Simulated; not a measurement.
# Which is lower?

The two ends of one reaction step of CH₈AlNS, closed shell (PBE0-D4/def2-TZVP).

A:

```
12
angstrom
Al -0.9317 -1.0441 -0.0354
S 0.7888 -1.6746 1.8595
H -0.2323 -2.0300 -1.0743
H -2.2039 -1.4364 0.8383
H 0.5333 -0.6139 2.6430
N -0.6657 0.7027 -0.3028
C 0.3180 1.3247 -1.1569
H 1.8385 -1.0709 1.2782
H -1.2434 1.3813 0.1692
H 1.0607 1.9179 -0.6037
H -0.1308 1.9876 -1.9079
H 0.8687 0.5557 -1.7070
```

B:

Al1  (-0.770, -1.251, 0.361)
S2  (1.072, -1.762, 1.527)
H3  (-0.776, -1.706, -1.170)
H4  (-2.101, -1.274, 1.243)
H5  (-0.471, 1.153, 1.074)
N6  (-0.562, 0.768, 0.138)
C7  (0.586, 1.178, -0.687)
H8  (1.812, -2.036, 0.441)
H9  (-1.426, 1.143, -0.244)
H10  (0.662, 2.263, -0.776)
H11  (0.481, 0.736, -1.678)
H12  (1.493, 0.786, -0.228)
(Å)

Basis: def2-TZVPP; cores frozen in the correlated methods. B3LYP uses VWN-RPA correlation.

(1) Which structure is lower at CCSD(T), and by how much? (To be estimated.)

T1 diagnostic: at most 0.011.

Answers

(1) By the calculation: B, by 29.90 kcal/mol (electronic energy, against the other). By their contacts, A is CH₈AlNS ([CH3][NH][AlH2][SH2]) and B is CH₈AlNS ([CH3][NH2][AlH2][SH]).

All methods give the same order:

| method | E(B) − E(A) (kcal/mol) |
| --- | --- |
| SPW92 | -29.33 |
| PBE-D4 | -28.36 |
| BLYP-D4 | -26.66 |
| r2SCAN-D4 | -29.99 |
| B97M-V | -29.94 |
| PBE0-D4 | -30.25 |
| B3LYP-D4 | -28.29 |
| r2SCAN0-D4 | -31.07 |
| BHLYP-D4 | -30.20 |
| CAM-B3LYP-D4 | -28.79 |
| wB97X-V | -29.81 |
| wB97M-V | -29.45 |
| B2PLYP | -28.79 |
| PBE-QIDH | -31.18 |
| RPA on PBE | -28.28 |
| HF | -31.10 |
| MP2 | -30.26 |
| CCSD | -30.01 |
| CCSD(T) | -29.90 |

Labels in which every atom is bracketed show which atoms are joined, not bond orders.

For scale, one of the runs: CCSD(T)/def2-TZVPP, 258 basis functions, launched by `dft run in.yaml --threads 4 --pin off --events-out ev --progress --plain --max-ram 9574MiB`. Hardware: 4 CPU threads of an Arm Neoverse V1, shared host. Wall time 120 s; peak host memory 5.6 GiB.
